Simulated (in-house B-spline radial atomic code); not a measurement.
The outermost shell (largest non-relativistic mean radius) with and without relativity; Dirac values are averaged over j. Computed with a radial B-spline atomic code at the basis-set limit: non-relativistic Hartree-Fock and Dirac-Hartree-Fock, averages of the configuration (point nuclei without relativity, finite nuclei with it).

For ions that NIST doesn't list, the configuration is carried over from the isoelectronic series.

```json
{"ion": "V3+", "configuration": "[Ar] 3d2", "outermost shell": "3d", "radius non-relativistic (bohr)": "1.1635", "radius Dirac (bohr)": "1.168", "radius change (%)": "0.39192", "level non-relativistic (eV)": "-46.080", "level Dirac (eV)": "-45.83", "spin-orbit splitting (eV)": "0.072111"}
{"ion": "Se3+", "configuration": "[Ar] 3d10 4s2 4p1", "outermost shell": "?", "radius non-relativistic (bohr)": "?", "radius Dirac (bohr)": "?", "radius change (%)": "?", "level non-relativistic (eV)": "?", "level Dirac (eV)": "?", "spin-orbit splitting (eV)": "?"}
{"ion": "Sr3+", "configuration": "[Ar] 3d10 4s2 4p5", "outermost shell": "4p", "radius non-relativistic (bohr)": "1.5082", "radius Dirac (bohr)": "1.4998", "radius change (%)": "-0.56006", "level non-relativistic (eV)": "-56.743", "level Dirac (eV)": "-56.922", "spin-orbit splitting (eV)": "1.3422"}
{"ion": "Zr3+", "configuration": "[Kr] 4d1", "outermost shell": "?", "radius non-relativistic (bohr)": "?", "radius Dirac (bohr)": "?", "radius change (%)": "?", "level non-relativistic (eV)": "?", "level Dirac (eV)": "?", "spin-orbit splitting (eV)": "?"}
{"ion": "Tm3+", "configuration": "[Xe] 4f12", "outermost shell": "5p", "radius non-relativistic (bohr)": "1.4707", "radius Dirac (bohr)": "1.4217", "radius change (%)": "-3.3331", "level non-relativistic (eV)": "-61.007", "level Dirac (eV)": "-63.227", "spin-orbit splitting (eV)": "6.5913"}
{"ion": "Bi3+", "configuration": "[Xe] 4f14 5d10 6s2", "outermost shell": "6s", "radius non-relativistic (bohr)": "2.2927", "radius Dirac (bohr)": "2.058", "radius change (%)": "-10.238", "level non-relativistic (eV)": "-37.986", "level Dirac (eV)": "-42.96", "spin-orbit splitting (eV)": "-"}
{"ion": "Pu3+", "configuration": "[Rn] 5f5", "outermost shell": "6p", "radius non-relativistic (bohr)": "1.809", "radius Dirac (bohr)": "1.7065", "radius change (%)": "-5.6665", "level non-relativistic (eV)": "-50.763", "level Dirac (eV)": "-54.447", "spin-orbit splitting (eV)": "11.626"}
{"ion": "No3+", "configuration": "[Rn] 5f13", "outermost shell": "6p", "radius non-relativistic (bohr)": "1.6244", "radius Dirac (bohr)": "1.4921", "radius change (%)": "-8.1428", "level non-relativistic (eV)": "-56.581", "level Dirac (eV)": "-63.528", "spin-orbit splitting (eV)": "19.616"}
{"ion": "Db3+", "configuration": "[Rn] 5f14 6d2", "outermost shell": "?", "radius non-relativistic (bohr)": "?", "radius Dirac (bohr)": "?", "radius change (%)": "?", "level non-relativistic (eV)": "?", "level Dirac (eV)": "?", "spin-orbit splitting (eV)": "?"}
{"ion": "Og3+", "configuration": "[Rn] 5f14 6d10 7s2 7p3", "outermost shell": "7p", "radius non-relativistic (bohr)": "2.5089", "radius Dirac (bohr)": "2.3195", "radius change (%)": "-7.5493", "level non-relativistic (eV)": "-34.788", "level Dirac (eV)": "-37.769", "spin-orbit splitting (eV)": "13.337"}
```

**Question.** Fill in the row of Se3+.

**Answer.** outermost shell: 4p; radius non-relativistic (bohr): 1.9121; radius Dirac (bohr): 1.9035; radius change (%): -0.45137; level non-relativistic (eV): -41.930; level Dirac (eV): -42.03; spin-orbit splitting (eV): 0.54887.

**Question.** Fill in the row of Zr3+.

**Answer.** outermost shell: 4d; radius non-relativistic (bohr): 1.8238; radius Dirac (bohr): 1.8429; radius change (%): 1.0516; level non-relativistic (eV): -34.159; level Dirac (eV): -33.691; spin-orbit splitting (eV): 0.14626.

**Question.** Fill in the row of Db3+.

**Answer.** outermost shell: 6d; radius non-relativistic (bohr): 2.0028; radius Dirac (bohr): 2.0719; radius change (%): 3.4544; level non-relativistic (eV): -33.825; level Dirac (eV): -31.835; spin-orbit splitting (eV): 1.1928.

Run times: 20 timed runs behind this took 0.04 to 2.2 s of wall time each (median 0.67 s), on one thread (processor not recorded).
